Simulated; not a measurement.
Initial-state core-level shifts of the rutherfordium ion Rf+ when its valence configuration changes from [Rn] 5f14 6d1 7s2. Method: scalar-relativistic Kohn-Sham, PBE, spin-polarised, spherical densities, finite nucleus; open shells are filled with parallel spins first (spin-orbit coupling, left out, can overturn this in heavy ions); Fermi nuclear charge, rms radius 5.95 fm (estimated from 0.836 A^(1/3) + 0.57 fm); computed with a radial shooting solver on a logarithmic mesh with Libxc functionals. Shifts are changes of the shell-averaged eigenvalues in eV (positive: less bound); the change of the density at the nucleus, which sets a Mossbauer isomer shift, is in e/bohr^3, on a base of 1.951e+07.

| valence | 2s | 4f | 5s | 6p | density at nucleus |
|---|---|---|---|---|---|
| 5f14 6d2 7s1 | +1.502 | +1.478 | +1.482 | +1.425 | -609 |
| 5f14 6d2 7p1 | -0.342 | -0.367 | -0.364 | -0.391 | -1198 |
| 5f13 6d2 7s2 | -6.848 | -7.228 | -6.996 | -3.075 | +386 |
| 5f12 6d1 7s2 7p2 | -21.398 | -22.081 | -21.520 | -12.819 | +1106 |
| 5f13 6d1 7s2 7p1 | -10.481 | -10.820 | -10.586 | -6.460 | +534 |
| 5f14 6d1 7s1 7p1 | -1.763 | -1.761 | -1.764 | -1.711 | -560 |
| 5f13.5 6d2 7p1.5 | -5.263 | -5.466 | -5.360 | -3.408 | -1054 |
| 5f13.5 6d0.5 7s2 7p1 | -6.970 | -7.117 | -7.012 | -4.910 | +332 |
| 5f13.5 6d2 7s1.5 | -2.596 | -2.797 | -2.689 | -0.809 | -134 |

Timing: 10 timed runs behind this took 0.35 to 0.37 s of wall time each (median 0.36 s), on one thread (processor not recorded).
